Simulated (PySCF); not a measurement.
## C₆ coefficients of unlike pairs at UHF

Calculated with PySCF 2.14 from the dipole response of each species, C₆(A,B) = (3/π) ∫ α_A(iu) α_B(iu) du, in atomic units, from isotropic polarisabilities. For ions this is the dispersion term alone; charge-induced terms of lower order in 1/R come first.

```csv
species,configuration,basis,relativity,α (bohr³),C₆ (like pair)
Rn²⁺,[Xe] 4f14 5d10 6s2 6p4 (3P),def2-QZVPPD with the def2 core potential (60 electrons) (8s7p5d4f1g),core potential,15.23,130.5
Ne,[Ne] (1S),dyall-acv3z (15s9p4d2f),none,2.131,4.986
Pb²⁺,[Xe] 4f14 5d10 6s2 (1S),aug-cc-pwCVTZ-PP with ECP60MDF (8s7p6d4f1g),core potential,15.60,108.0
La³⁺,[Xe] (1S),def2-QZVPPD with the def2 core potential (46 electrons) (7s5p4d3f2g),core potential,7.627,46.27
```

(1) Estimate C₆ for Pb²⁺ with Ne.

No spin-orbit coupling is included, so Rn²⁺, close to jj coupling, stand for model states.

The other pairs:

```
      pair     C₆
La³⁺, Pb²⁺  69.21
  La³⁺, Ne  14.88
  Ne, Rn²⁺  24.45
Pb²⁺, Rn²⁺  118.3
La³⁺, Rn²⁺  76.96
```

Answers

(1) The integral gives 21.94. The combination rule 2 C_A C_B / (C_A α_B/α_A + C_B α_A/α_B) gives 21.02 and the geometric mean 23.21.

Timing: one of the runs behind this, made with PySCF, took 2.7 s of wall time on one thread of Arm Neoverse N1. The host was shared, so the time is rough. Work shared with other runs, such as the integrals, isn't counted.
